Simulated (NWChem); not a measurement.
System: CH$_{4}$O$_{3}$Si; SMILES O=C[SiH](O)O

```xyz
9

O     -0.1115    -2.0447    -0.3213
C     -0.7685    -1.1890     0.2310
Si     0.0577     0.5411     0.4030
O     -0.8906     1.5455    -0.5111
O      1.5680     0.2560    -0.1985
H     -1.8071    -1.4290     0.5835
H      0.1726     1.0608     1.7917
H     -0.6815     2.4841    -0.5237
H      1.5925    -0.6117    -0.6317
```
Atoms are numbered in this order, from 1.

All runs: NWChem. Medium grid unless said otherwise, to which SCAN and Minnesota functionals are sensitive. The geometry was optimised at PBE0/def2-SVP. Hybrids' shares of exact exchange are those that their runs print; pure functionals count as 0. The functionals differ in more than this share.

```csv
row,share of exact exchange,orbital gap (eV)
PBE/def2-TZVP,0.00,2.84
BLYP/def2-TZVP,0.00,2.92
B3LYP/def2-TZVP,0.20,5.04
PBE0/def2-TZVP,0.25,5.50
M06-2X/def2-TZVP,0.54,withheld
```

Question: Fit a straight line of the last column on the one before it, predict the withheld value, and compare with the run.

Answer: 
1. Means of the 4 shown rows: x = 0.113, y = 4.075. Slope Σ(x − x̄)(y − ȳ)/Σ(x − x̄)² = 0.5493/0.05188 = 10.59; intercept 2.884.
2. The shown rows scatter about the line by 0.038 (root mean square); the largest residual is -0.04, at PBE/def2-TZVP.
3. At x = 0.54 (M06-2X/def2-TZVP; beyond the shown range) the line gives 8.60.
4. The run gives 8.07, -0.53 from the line, 14.1 times the scatter.
